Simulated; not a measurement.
Reactions of `C=[C](S)[AlH][OH]`.

Program: an electronic-structure code. Geometries: PBE0-D4/def2-TZVP. ΔE: electronic, gas phase. CBS: MP2 limit from def2 TZ/QZ plus the TZ coupled-cluster correction, frozen cores. This one scheme is used for every species. Functionals use def2-TZVPP. For Ge outer-core shells are correlated without core-valence functions, which leaves a few kJ/mol of doubt a bond. Scalar relativity is left out up to krypton. Each species was taken in one conformer, which may not be the lowest. Close contacts that the SMILES don't draw, and that count in the energies: F···Al 2.04 Å in `[OH][AlH][S]BF`.

| reaction | CCSD(T)/CBS(def2) (eV) |
| --- | --- |
| `C=[C](S)[AlH][OH]` + `CC(C)[SiH3]` → `C[CH](C)[AlH][OH]` + `C=C([SiH3])S` | ? |
| `C=[C](S)[AlH][OH]` + H–F → `C=C(F)S` + `[OH][AlH2]` | 1.09 |
| `C=[C](S)[AlH][OH]` + `[SiH3]N[CH2][GeH3]` → `[OH][AlH][CH2]N[SiH3]` + `C=[C](S)[GeH3]` | 0.15 |
| `C=[C](S)[AlH][OH]` + `FBS` → `[OH][AlH][S]BF` + `C=CS` | -1.15 |
| `C=[C](S)[AlH][OH]` + `N[SiH3]` → `[OH][AlH][NH][SiH3]` + `C=CS` | -0.90 |
| `C=[C](S)[AlH][OH]` + `OCO[SiH2]F` → `[OH][AlH][CH2]O[SiH2]F` + `C=C(O)S` | 0.52 |
| `C=[C](S)[AlH][OH]` + `BNC` → `C[NH][AlH][OH]` + `BC(=C)S` | 0.56 |
| `C=[C](S)[AlH][OH]` + `C#C[SiH3]` → `C#[C][AlH][OH]` + `C=C([SiH3])S` | ? |

Q: Fill in the missing values. (Best estimate.)

A: Computed: `C=[C](S)[AlH][OH]` + `CC(C)[SiH3]` → `C[CH](C)[AlH][OH]` + `C=C([SiH3])S`: +0.28 eV; `C=[C](S)[AlH][OH]` + `C#C[SiH3]` → `C#[C][AlH][OH]` + `C=C([SiH3])S`: -0.15 eV.

Largest T1 diagnostic: 0.014, for `[OH][AlH][S]BF`.

Wall-clock times of runs on species here (2 to 14 atoms): PBE0-D4/def2-TZVPP single point (23 runs), 0.15 to 4.6 s each on 2 to 4 threads, plus one NVIDIA H100 GPU for one of the runs; PBE0-D4/def2-TZVP vibrational analysis (19 runs), 1.2 s to 3.1 min each on 2 to 4 threads. They ran on various AMD EPYC, Arm Neoverse and Intel Xeon processors (where recorded). Some hosts and some GPUs were shared with other jobs. The program was a development build.
